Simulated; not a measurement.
Reactions of CH$_{5}$ClO$_{2}$Si$_{2}$ (`O=C[SiH](Cl)O[SiH3]`).

Computed with an electronic-structure code on PBE0-D4/def2-TZVP structures; ΔE is electronic, products minus reactants. CBS: MP2 limit from def2 TZ/QZ plus the TZ coupled-cluster correction, frozen cores. This one scheme is used for every species. DFT in def2-TZVPP. For As, Ge, Mg outer-core shells are correlated without core-valence functions, which leaves a few kJ/mol of doubt a bond. Scalar relativity is left out up to krypton. Each species was taken in one conformer, which may not be the lowest.

| reaction | CCSD(T)/CBS(def2) (kJ/mol) |
| --- | --- |
| `O=C[SiH](Cl)O[SiH3]` + `N#CO[SiH3]` → `[SiH3]O[SiH](Cl)O[SiH3]` + `N#CC=O` | -210 |
| `O=C[SiH](Cl)O[SiH3]` + `C=NBF` → `C=NB(F)[SiH3]` + `O=C[SiH](O)Cl` | 120 |
| `O=C[SiH](Cl)O[SiH3]` + `OBOCF` → `FCOBO[SiH3]` + `O=C[SiH](O)Cl` | 17 |
| `O=C[SiH](Cl)O[SiH3]` + `[F][AlH][SH]` → `[F][AlH][S][SiH3]` + `O=C[SiH](O)Cl` | ? |
| `O=C[SiH](Cl)O[SiH3]` + `CC(C)[SiH3]` → `O=C[SiH]([SiH3])Cl` + `CC(C)O[SiH3]` | 179 |
| `O=C[SiH](Cl)O[SiH3]` + `CC(C)F` → `F[SiH](Cl)O[SiH3]` + `CC(C)C=O` | ? |
| `O=C[SiH](Cl)O[SiH3]` + `[OH][Mg][OH]` → `[OH][Mg][O][SiH3]` + `O=C[SiH](O)Cl` | -21 |
| `O=C[SiH](Cl)O[SiH3]` + `O[AsH2]` → `O[AsH][SiH3]` + `O=C[SiH](O)Cl` | 80 |
| `O=C[SiH](Cl)O[SiH3]` + `CO[Si](O)(O)O` → `CO[Si](O)(O)O[SiH3]` + `O=C[SiH](O)Cl` | ? |
| `O=C[SiH](Cl)O[SiH3]` + `F[C]1=[CH][GeH2]1` → `O=C[SiH2]O[SiH3]` + `F[C]1=[C](Cl)[GeH2]1` | 172 |

Q: Fill in the missing values. (Estimate.)

A: Computed: `O=C[SiH](Cl)O[SiH3]` + `[F][AlH][SH]` → `[F][AlH][S][SiH3]` + `O=C[SiH](O)Cl`: +42.7 kJ/mol; `O=C[SiH](Cl)O[SiH3]` + `CC(C)F` → `F[SiH](Cl)O[SiH3]` + `CC(C)C=O`: -230.3 kJ/mol; `O=C[SiH](Cl)O[SiH3]` + `CO[Si](O)(O)O` → `CO[Si](O)(O)O[SiH3]` + `O=C[SiH](O)Cl`: -8.0 kJ/mol.

Largest T1 diagnostic: 0.016, for `N#CC=O`.

Wall times of runs on species here (5 to 15 atoms): PBE0-D4/def2-TZVPP single point (26 runs), 0.6 to 5.5 s each on 2 to 4 threads, plus one NVIDIA H100 GPU for 2 of the runs; PBE0-D4/def2-TZVP vibrational analysis (21 runs), 14 s to 4.1 min each on 2 to 4 threads. They ran on various AMD EPYC, Arm Neoverse and Intel Xeon processors (where recorded). Some hosts and some GPUs were shared, so the times are rough. The program was a development build.
